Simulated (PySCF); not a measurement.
**Fm⁸⁸⁺: ionisation energy**

Fm⁸⁸⁺ [Ne] 3s2 (1S) → Fm⁸⁹⁺ [Ne] 3s1 (2S), as a difference of total energies. Calculation: PySCF 2.14, in an uncontracted even-tempered set (16 s from 36 bohr⁻², ratio 2.5; 13 p from 46 bohr⁻², ratio 2.5; 4 d from 170 bohr⁻², ratio 2.7; 4 f from 250 bohr⁻², ratio 2.7); the spin-free X2C one-electron Hamiltonian (Gaussian nucleus). Correlated levels: outer shells: 1s2 frozen; virtual orbitals above 40 to 60 times the deepest correlated orbital energy dropped. The calculations carry no spin-orbit coupling.

```json
{"method": "UHF", "ionisation energy (eV)": "14862.4"}
{"method": "LDA", "ionisation energy (eV)": "14868.3"}
{"method": "PBE", "ionisation energy (eV)": "14877.8"}
{"method": "PBE0", "ionisation energy (eV)": "14874.2"}
{"method": "r2SCAN", "ionisation energy (eV)": "14862.3"}
{"method": "revPBE", "ionisation energy (eV)": "14876.2"}
{"method": "MN15", "ionisation energy (eV)": "14878.4"}
{"method": "MP2 (outer shells)", "ionisation energy (eV)": "14865.3"}
{"method": "SCS-MP2 (outer shells)", "ionisation energy (eV)": "14865.5"}
```

Question: How much does correlation contribute at MP2 (outer shells)?

Answer: 14865.3 − (14862.4) = 2.9 eV, measured against UHF.

Breit and QED terms and the two-electron picture change are absent.

For comparison: 14800 ± 300 eV (theoretical estimate listed by NIST; NIST Atomic Spectra Database, ionization energies).
